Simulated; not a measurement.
Basis sets compared for Ti(C5H4Me)H3 (C6H10Ti). Total charge 0; singlet. Geometry PBE-D4/def2-SVP. The program on 4 threads of Arm Neoverse N1 on a shared host; times are rough, and most runs start from earlier orbitals.

```tsv
atom	x (Å)	y (Å)	z (Å)
Ti1	0.460	-1.428	0.332
C2	-0.588	0.593	-0.216
C3	-2.057	0.605	-0.504
C4	0.023	0.748	1.069
C5	1.433	0.609	0.911
C6	1.702	0.374	-0.468
C7	0.459	0.368	-1.165
H8	-2.299	-0.007	-1.394
H9	-2.408	1.641	-0.705
H10	-2.639	0.219	0.356
H11	-0.511	0.928	2.009
H12	2.180	0.626	1.714
H13	2.691	0.182	-0.902
H14	0.317	0.204	-2.240
H15	-0.140	-2.062	-1.153
H16	-0.656	-1.586	1.635
H17	2.033	-2.014	0.721
```

The 6-31G sets use Cartesian d functions. LC-ωPBE has ω = 0.4 bohr⁻¹. B3LYP takes the VWN-RPA correlation.

Binding counts from free atoms (Ti triplet, C triplet, H doublet) in the same basis, without a counterpoise term.

| level | functions | energy (Eh) | HOMO (eV) | LUMO (eV) | binding per atom (eV) | wall time |
| --- | --- | --- | --- | --- | --- | --- |
| HF/STO-3G | 58 | -1070.0414 | -7.83 | 6.67 | 4.20 | 0.6 s |
| HF/6-31G | 103 | -1081.1774 | -9.66 | 1.80 | 2.88 | 1.8 s |
| PBE-D4/def2-SVP | 165 | -1083.2752 | -6.29 | -2.92 | 4.47 | 4.4 s |
| PBE-D4/def2-TZVP | 291 | -1083.6354 | -6.31 | -3.01 | – | 7.5 s |
| B3LYP-D4/6-31G | 103 | -1083.9833 | -7.20 | -2.08 | 4.19 | 4 s |
| B3LYP-D4/def2-TZVP | 291 | -1084.1995 | -7.22 | -2.16 | 4.25 | 13 s |
| PBE0-D4/def2-SVP | 165 | -1083.3168 | -7.49 | -1.78 | 4.35 | 6 s |
| PBE0-D4/def2-TZVP | 291 | -1083.6736 | -7.43 | -1.86 | 4.30 | 13 s |
| LC-ωPBE/def2-TZVP (with forces) | 291 | -1083.8021 | -9.97 | 0.42 | 4.25 | 13 s |

**Question.** Estimate the rows for PBE-D4/def2-TZVPD, PBE0-D4/def2-TZVPD, LC-ωPBE/def2-TZVPD.

**Answer.** 
```
             level  functions  energy (Eh)  HOMO (eV)  LUMO (eV)  binding per atom (eV)  wall time
 PBE-D4/def2-TZVPD        360   -1083.6370      -6.32      -3.03                      –       14 s
PBE0-D4/def2-TZVPD        360   -1083.6751      -7.43      -1.88                   4.30       21 s
LC-ωPBE/def2-TZVPD        360   -1083.8038      -9.97       0.35                   4.25       21 s
```
